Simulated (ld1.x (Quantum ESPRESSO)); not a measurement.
## Plane-wave convergence, ultrasoft potential for thallium

| Item | Value |
| --- | --- |
| Element | thallium |
| Generator | ld1.x (Quantum ESPRESSO) 7.5 |
| Type | ultrasoft |
| Functional | BP86 |
| Relativity | non-relativistic |
| Frozen core | [Xe] 4f14 |
| Valence charge | 13 |
| Reference configuration | 5d10 6s2 6p1 |
| Partial waves | 6s (bound): rcut 1.85, rcutus 2.40 bohr; 6s channel at 0.8 Ry: rcut 1.85, rcutus 2.40 bohr; 6p (bound): rcut 2.95, rcutus 3.55 bohr; 6p channel at 1.55 Ry: rcut 2.95, rcutus 3.55 bohr; 5d (bound): rcut 2.10, rcutus 2.30 bohr; 5d channel at 0.05 Ry: rcut 2.10, rcutus 2.30 bohr |
| Local potential | all-electron potential smoothed inside 2.85 bohr (lloc = -1) |
| Core correction | Bessel-smoothed model core inside 1.70 bohr |
| Augmentation charge | PSQ, inside the norm-conserving radii |

The pseudo-atom Hamiltonian at the reference potential is diagonalised in spherical Bessel functions j_l(qr) that vanish at 20 bohr, with q² up to the cutoff. All-electron valence levels (Ry): 6s -0.5632, 6p -0.2005, 5d -1.3466.

Question: How do the lowest levels (Ry) of each channel move with the cutoff, and are there ghosts?

Answer:

| cutoff (Ry) | s #1 | s #2 | p #1 | d #1 | d #2 | f #1 | Σ f·Δε (mRy) |
| --- | --- | --- | --- | --- | --- | --- | --- |
| 8 | -0.5630 | -0.0206 | -0.2005 | -1.1840 | 0.0425 | 0.0945 | 1627.5 |
| 12 | -0.5631 | -0.0206 | -0.2005 | -1.3164 | 0.0418 | 0.0945 | 302.4 |
| 18 | -0.5632 | -0.0206 | -0.2005 | -1.3448 | 0.0414 | 0.0945 | 18.4 |
| 25 | -0.5632 | -0.0206 | -0.2005 | -1.3462 | 0.0409 | 0.0945 | 4.5 |
| 35 | -0.5632 | -0.0206 | -0.2005 | -1.3466 | 0.0405 | 0.0945 | 0.7 |
| 45 | -0.5632 | -0.0206 | -0.2005 | -1.3466 | 0.0405 | 0.0945 | 0.5 |
| 400 | -0.5632 | -0.0206 | -0.2005 | -1.3466 | 0.0405 | 0.0945 | 0.0 |

Result: no extra level below or beside the all-electron valence levels (s, p, d, f tested); 10 mRy is reached at 21 Ry and 1 mRy at 35 Ry.

Test run stopped at test 6 of 7 (negative rho), 2 before it not solved.

Run time: the calculation behind this took 1.9 s (wall time) on one thread (processor not recorded).
